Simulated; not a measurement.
One change: `C[SiH](S)N[SiH3]` becomes `C[SiH](S)[SiH2][AlH2]`.

PBE0-D4/def2-TZVP geometries, multiplicity 1. Each molecule was computed in one conformer, which needn't be the lowest.

| property | `C[SiH](S)N[SiH3]` |
| --- | --- |
| HOMO–LUMO gap (PBE/def2-TZVPP) / eV | 5.38 |
| LUMO energy (B3LYP/def2-TZVPP) / eV | -0.03 |
| LUMO energy (ωB97M-V/def2-TZVPP) / eV | 1.76 |
| HOMO energy (B3LYP/def2-TZVPP) / eV | -7.01 |
| HOMO–LUMO gap (ωB97M-V/def2-TZVPP) / eV | 11.23 |
| HOMO energy (PBE0/def2-TZVPP) / eV | -7.25 |

Question: What does the change do to each property? (Best estimate.)

Answer: The calculation gave: 
| property | `C[SiH](S)[SiH2][AlH2]` | shift |
| --- | --- | --- |
| HOMO–LUMO gap (PBE/def2-TZVPP) / eV | 4.32 | -1.06 |
| LUMO energy (B3LYP/def2-TZVPP) / eV | -0.85 | -0.82 |
| LUMO energy (ωB97M-V/def2-TZVPP) / eV | 0.93 | -0.83 |
| HOMO energy (B3LYP/def2-TZVPP) / eV | -6.61 | 0.40 |
| HOMO–LUMO gap (ωB97M-V/def2-TZVPP) / eV | 9.67 | -1.56 |
| HOMO energy (PBE0/def2-TZVPP) / eV | -6.80 | 0.45 |

With PBE0 the HOMO rises by 0.45 eV and the LUMO falls by 0.89 eV, so the gap narrows by about 1.34 eV. PBE moves the HOMO by 0.21 eV and ωB97M-V by 0.73 eV.

B3LYP here is the variant with VWN-RPA as its local correlation; programs differ in this.

Positive LUMOs are unbound, so they and the gaps depend on the basis.

Wall times of runs on species here (14 atoms): PBE0-D4/def2-TZVPP single point (2 runs), 2.6 to 5.5 s each on 2 to 4 threads, plus one NVIDIA H100 GPU for one of the runs; PBE0-D4/def2-TZVP vibrational analysis, 4.5 min on 4 threads. They ran on AMD EPYC 7R13 or Arm Neoverse V2. The hosts and some GPUs were shared, and the program was a development build.
